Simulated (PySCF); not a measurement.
Ligands exchanged one at a time, Sn OCH3-I. All species are isolated molecules in the gas phase. One relaxed conformer stands for each flexible species; it need not be the lowest. Strings in code marks are SMILES.

Computed with PBE-D3(BJ)/def2-TZVP // PBE-D3(BJ)/def2-SVP (PySCF). All candidates: neutral, multiplicity 1. Excitations are Tamm–Dancoff values on a coarser integration grid. The basis has no diffuse functions, so Rydberg states are missing or too high.

- HOMO: -6.69 eV
- T1 excitation (TDA): 2.29 eV
- S1 excitation (TDA): 2.51 eV

Task: Identify which member has these values.
A) `C[O][Sn]([I])([I])[I]` (C–O–Sn–I torsion 180°)
B) `C[O][Sn]([O]C)([O]C)[O]C`
C) `C[O][Sn]([I])([O]C)[O]C`
D) `C[O][Sn]([I])([I])[O]C` (C–O–Sn–I torsion -172°, I–Sn–O–C torsion -46°)

Result: A, `C[O][Sn]([I])([I])[I]` (C–O–Sn–I torsion 180°). The others give `C[O][Sn]([I])([O]C)[O]C`: -6.45 eV, 2.82 eV, 3.10 eV; `C[O][Sn]([O]C)([O]C)[O]C`: -6.33 eV, 3.21 eV, 3.46 eV; `C[O][Sn]([I])([I])[O]C` (C–O–Sn–I torsion -172°, I–Sn–O–C torsion -46°): -6.55 eV, 2.54 eV, 2.77 eV
